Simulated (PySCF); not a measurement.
# [Hf(CN)3]+: from a saddle point downhill

PySCF 2.14.0, RKS PBE0, Hf def2-SVP with ECP60, C def2-SVP, N def2-SVP; non-relativistic Hamiltonian with scalar-relativistic core potentials where named; density fitting; no spin-orbit coupling. Relaxed within the symmetry of its start, the geometry (D3h) is

```xyz
7

Hf    0.0000    0.0000    0.0000
C     2.1365    0.0000    0.0000
N     3.3063    0.0000    0.0000
C    -1.0682    1.8503    0.0000
N    -1.6531    2.8633    0.0000
C    -1.0683   -1.8503    0.0000
N    -1.6531   -2.8633    0.0000
```

and its lowest harmonic modes are -105, 55, 55, 90, 140, 140 cm⁻¹ (negative: unstable). It was moved along the lowest mode and relaxed again, within the group C3v that the move left.

Q: Where does it end, and how much lower?

A: In C3v, 0.304 eV lower, after 17 steps:
```xyz
7

Hf    0.0000    0.0000   -0.8283
C     1.9093    0.0000    0.0805
N     2.9954    0.0000    0.5155
C    -0.9546    1.6535    0.0805
N    -1.4977    2.5941    0.5155
C    -0.9547   -1.6535    0.0805
N    -1.4977   -2.5941    0.5155
```

Q: How do the contacts change?

A: 
```json
{"contact": "Hf1–C2 (CN)", "saddle (Å)": "2.137", "end (Å)": "2.115"}
{"contact": "Hf1–C4 (CN)", "saddle (Å)": "2.137", "end (Å)": "2.115"}
{"contact": "Hf1–C6 (CN)", "saddle (Å)": "2.137", "end (Å)": "2.115"}
```


Q: Is the end a minimum?

A: Yes; lowest modes 55, 60, 60, 161, 161, 173 cm⁻¹.

State: singlet.

Time and hardware: 4 timed runs behind this (inputs of 7 atoms) needed 22 to 72 s of wall time each, on 2 threads of Arm Neoverse V1. The hosts were shared, so the times are rough.
